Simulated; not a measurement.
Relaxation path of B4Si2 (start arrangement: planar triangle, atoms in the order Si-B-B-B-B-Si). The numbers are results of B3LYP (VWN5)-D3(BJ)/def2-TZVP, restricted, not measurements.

```xyz
6

Si    -1.9248    -1.1132     0.0000
B      0.0000    -1.1132     0.0000
B      1.9248    -1.1132     0.0000
B      0.9624     0.5614     0.0000
B      0.0000     2.2167     0.0000
Si    -0.9624     0.5614     0.0000
```
Charge 0, spin multiplicity 1.

Energy above the end point at the optimiser's evaluations (trial steps that it rejected included):

```
evaluation | kcal/mol
        1 | ############################## 131.62
        2 | ################## 78.27
        3 | ############# 58.85
        4 | ########### 47.08
        5 | ######### 41.35
        6 | ####### 30.58
        7 | ###### 24.19
        8 | #### 17.25
        9 | ## 9.59
       10 | ## 7.24
       11 | ## 7.13
       12 | ## 7.85
       13 | # 6.26
       14 | # 6.17
       15 | # 6.08
       16 | # 5.97
       17 | # 5.81
       18 | # 6.05
       19 | # 5.19
       20 | # 4.60
       21 | # 3.27
       22 | # 2.23
       23 |  0.70
       24 |  0.45
       25 |  0.11
       26 |  0.00
       27 |  0.00
       28 |  0.00
```

Distances along the way (Å):

| evaluation | B2–B4 | B4–Si6 | B3–B5 | B3–Si6 |
|---|---|---|---|---|
| 1 | 1.93 | 1.92 | 3.85 | 3.34 |
| 6 | 2.32 | 2.14 | 3.02 | 2.79 |
| 11 | 2.92 | 2.21 | 2.63 | 2.13 |
| 17 | 2.98 | 2.37 | 2.51 | 2.12 |
| 22 | 3.15 | 3.07 | 1.89 | 2.22 |
| 28 | 3.13 | 3.00 | 1.88 | 2.21 |

Outcome: the atoms rearrange to a network that is planar, 9 bonds (1 B with 2 neighbours, 2 B with 3 neighbours, 1 B with 4 neighbours, 1 Si with 2 neighbours, 1 Si with 4 neighbours); minimum (Cs). The multiplicity was held at 1; other spin states were not compared, and one may lie lower. Another start of this set ends 25.1 kcal/mol lower at this level (planar, 9 bonds (2 B with 3 neighbours, 2 B with 4 neighbours, 2 Si with 2 neighbours); C2h).
